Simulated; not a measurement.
Values are calculated unless marked as measured or tabulated.
All-electron atom: Ge2+ in [Ar] 3d10 4s2. Level of theory: scalar-relativistic Kohn-Sham, PBE, spin-polarised, spherical densities, point nucleus (a radial shooting solver on a logarithmic mesh with Libxc functionals).

Local quantities along the radius. ELF = 1/(1 + alpha^2) is the electron localisation function; alpha = (tau - tau_W)/tau_unif compares the Pauli kinetic energy density with that of the uniform gas (summed over spins); 4 pi r^2 rho is in e/bohr. tau is taken from the large components.

r (bohr)	ELF	alpha	4 pi r^2 rho
0.002035	1.000	0.01828	1.214
0.00265	1.000	0.01872	1.950
0.003451	1.000	0.01963	3.095
0.004494	1.000	0.02116	4.838
0.005852	0.999	0.02359	7.410
0.00762	0.999	0.02741	11.06
0.009922	0.999	0.03351	15.95
0.01292	0.998	0.04371	22.02
0.01682	0.996	0.06189	28.73
0.02191	0.991	0.09711	34.88
0.02852	0.971	0.1723	38.76
0.03714	0.892	0.3476	38.91
0.04836	0.639	0.7516	35.62
0.06298	0.342	1.387	32.10
0.082	0.313	1.481	32.95
0.1068	0.549	0.9073	39.43
0.139	0.766	0.5526	45.50
0.181	0.780	0.5314	42.54
0.2357	0.503	0.9945	31.09
0.307	0.228	1.841	23.04
0.3997	0.447	1.113	25.29
0.5205	0.736	0.5994	28.77
0.6777	0.761	0.5607	23.70
0.8825	0.595	0.8253	13.63
1.149	0.300	1.529	6.188
1.496	0.209	1.944	2.927
1.948	0.415	1.186	1.566
2.537	0.729	0.6097	0.6805
3.304	0.858	0.4069	0.1790
4.302	0.859	0.4059	0.02306
5.601	0.688	0.6738	0.001146

On this mesh the ELF has minima near r = 0.072, 0.31, 1.5 bohr, which separate the shells, and maxima near 0.16 (0.80), 0.59 (0.77), 3.8 (0.87).

Run time: the calculation behind this took 0.16 s on one thread (processor not recorded).
